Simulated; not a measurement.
Q: Og, 118 electrons, occupied as [Rn] 5f14 6d10 7s2 7p6 (a chosen configuration; the ground configuration is not known). Method: Dirac Kohn-Sham, exchange-only PBE, spin-unpolarised, spherical densities, finite nucleus; Fermi nuclear charge, rms radius 6.14 fm (estimated from 0.836 A^(1/3) + 0.57 fm); computed with a radial shooting solver on a logarithmic mesh with Libxc functionals.

Spin-orbit splittings of the eigenvalues, e(l+1/2) - e(l-1/2), with zeta = 2 splitting/(2l+1) and mean radii in bohr:

| shell | occ. | splitting (eV) | zeta (eV) | <r> j=l-1/2 | <r> j=l+1/2 |
|---|---|---|---|---|---|
| 2p | 6 | 14770 | 9850 | 0.02738 | 0.04195 |
| 3p | 6 | 3606 | 2404 | 0.08867 | 0.1147 |
| 3d | 10 | 569.7 | 227.9 | 0.09740 | 0.1042 |
| 4p | 6 | 1046 | 697.3 | 0.2025 | 0.2492 |
| 4d | 10 | 157.8 | 63.13 | 0.2400 | 0.2518 |
| 4f | 14 | 47.23 | 13.49 | 0.2306 | 0.2361 |
| 5p | 6 | 311.4 | 207.6 | 0.4112 | 0.4999 |
| 5d | 10 | 42.12 | 16.85 | 0.5221 | 0.5468 |
| 5f | 14 | ? | ? | 0.6062 | 0.6203 |
| 6p | 6 | 74.39 | 49.59 | 0.8452 | 1.056 |
| 6d | 10 | 6.941 | 2.776 | 1.263 | 1.345 |
| 7p | 6 | 8.994 | 5.996 | 2.097 | 3.046 |

Estimate the 5f splitting.

A: 9.791 eV (zeta = 2.797 eV).

Timing: the calculation behind this took 0.19 s (wall time) on one thread of Arm Neoverse V2. The host was shared with other jobs.
